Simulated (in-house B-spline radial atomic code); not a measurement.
Configurations of neutral oganesson, with energies counted from [Rn] 5f14 6d10 7s2 7p6. Computed with a B-spline radial code for spherical atoms: Dirac-Hartree-Fock, average of configuration, Fermi nucleus of rms radius 6.13519 fm. Energies include first-order Breit, QED and recoil terms.

Occupations are held fixed; configurations that lie above the ionisation limit could autoionise.

```json
{"configuration": "[Rn] 5f14 6d10 7s2 7p5 7g1", "E - E(ref) (eV)": "11.193", "highest orbital": "7g7/2", "its <r> (bohr)": "63.5"}
{"configuration": "[Rn] 5f14 6d10 6g1 7s1 7p6", "E - E(ref) (eV)": "33.3", "highest orbital": "6g7/2", "its <r> (bohr)": "44"}
{"configuration": "[Rn] 5f14 6d9 7s2 7p6 10s1", "E - E(ref) (eV)": "39.666", "highest orbital": "10s1/2", "its <r> (bohr)": "23.25"}
{"configuration": "[Rn] 5f14 5g1 6d9 7s2 7p6", "E - E(ref) (eV)": "40.006", "highest orbital": "5g7/2", "its <r> (bohr)": "27.5"}
{"configuration": "[Xe] 4f14 5d10 5f14 6s2 6p5 6d10 7s2 7p6 10s1", "E - E(ref) (eV)": "134.83", "highest orbital": "10s1/2", "its <r> (bohr)": "23.21"}
{"configuration": "[Xe] 4f14 5d10 5f14 6s2 6p5 6d10 6f1 7s2 7p6", "E - E(ref) (eV)": "134.86", "highest orbital": "6f5/2", "its <r> (bohr)": "17.91"}
{"configuration": "[Xe] 4f14 5d10 5f14 6s2 6p5 6d10 7s2 7p6 7f1", "E - E(ref) (eV)": "135.17", "highest orbital": "7f5/2", "its <r> (bohr)": "31.34"}
{"configuration": "[Xe] 4f14 5d10 5f14 6s2 6p5 6d10 7s2 7p6 9f1", "E - E(ref) (eV)": "135.44", "highest orbital": "9f5/2", "its <r> (bohr)": "67.25"}
{"configuration": "[Rn] 5f13 6d10 7s2 7p6 7g1", "E - E(ref) (eV)": "162.78", "highest orbital": "7g7/2", "its <r> (bohr)": "63.5"}
{"configuration": "[Xe] 4f14 5d9 5f14 6s2 6p6 6d10 7s2 7p6 8f1", "E - E(ref) (eV)": "416.6", "highest orbital": "8f5/2", "its <r> (bohr)": "47.8"}
```

Q: Order these further configurations by energy, lowest first.
A. [Xe] 4f14 5d10 5f14 5g1 6s2 6p5 6d10 7s2 7p6
B. [Rn] 5f14 6d9 6f1 7s2 7p6
C. [Rn] 5f14 6d10 7s1 7p6 11d1
D. [Rn] 5f13 6d10 7s2 7p6 10d1
E. [Rn] 5f14 6d10 6f1 7s1 7p6

A: E (32.825 eV), C (33.382 eV), B (39.698 eV), A (135.17 eV), D (162.65 eV).

Q: How far above the reference does [Rn] 5f14 6d10 7s1 7p6 9d1 lie?

A: 33.082 eV; its least bound orbital is 9d3/2 with <r> = 31.3 bohr.

Q: How far above the reference does [Xe] 4f14 5d9 5f14 6s2 6p6 6d10 7s2 7p6 11p1 lie?

A: 416.54 eV; its least bound orbital is 11p3/2 with <r> = 46.74 bohr.

Q: How far above the reference does [Xe] 4f14 5d9 5f14 6s2 6p6 6d10 7s2 7p6 10s1 lie?

A: 416.09 eV; its least bound orbital is 10s1/2 with <r> = 23.18 bohr.

Cost: 21 timed runs behind this took 3.3 to 8.6 s of wall time each (median 5.4 s), on one thread (processor not recorded).
